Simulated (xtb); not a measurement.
C2H6ClGe, doublet, at a GFN2-xTB geometry, atoms displaced at random by about 0.06 Å a coordinate; xtb with GFN2-xTB.

Starting point, a job that works:

Input for xtb:
```
$ xtb mol.xyz --gfn 2 --chrg 0 --uhf 1 --ohess --json

# file mol.xyz
10

C     -1.52221974    -1.41401732    -0.21863322
Ge    -0.01388037    -0.22301271     0.47847152
C      1.76573757    -0.87167610    -0.29777163
Cl    -0.14865464     1.69025963    -0.66626686
H     -2.53560924    -0.91637509    -0.02508770
H     -1.44227385    -2.41454959     0.17144912
H     -1.41927224    -1.54884434    -1.28189954
H      1.76367652    -1.15905584    -1.24236982
H      2.66027899    -0.20934226    -0.01647361
H      2.01392680    -1.70846714     0.21383368
```

It converges to -13.82702 Eh.

Edit:
```diff
-$ xtb mol.xyz --gfn 2 --chrg 0 --uhf 1 --ohess --json
+$ xtb mol.xyz --gfn 3 --chrg 0 --uhf 1 --ohess --json
```

Question: What happens when this is run?

Answer: --gfn 3 names no method. The program accepts it and gives the same energy as the correct input, -13.82702 Eh, so here the slip does no harm.

Edit:
```diff
-$ xtb mol.xyz --gfn 2 --chrg 0 --uhf 1 --ohess --json
+$ xtb mol.xyz --gfn 2 --chrg 0 --uhf 1 --ohess --solvent --json
```

Question: What happens when this is run?

Answer: An option is misspelt. The program ignores the option; the run is otherwise unchanged.

Edit:
```diff
-$ xtb mol.xyz --gfn 2 --chrg 0 --uhf 1 --ohess --json
+$ xtb mol.xyz --gfn 2 --chrg 0 --uhf 1 --hess --json
```

Question: What does the program do after this edit?

Answer: --hess was run on a geometry that wasn't optimised. The run ends without an error, but with the wrong result: -13.80376 Eh against -13.82702 Eh for the correct input (14.59 kcal/mol). Signs: gap 5.39 eV in place of 5.75 eV; gradient norm 0.157 Eh/bohr in place of 0.001 Eh/bohr.
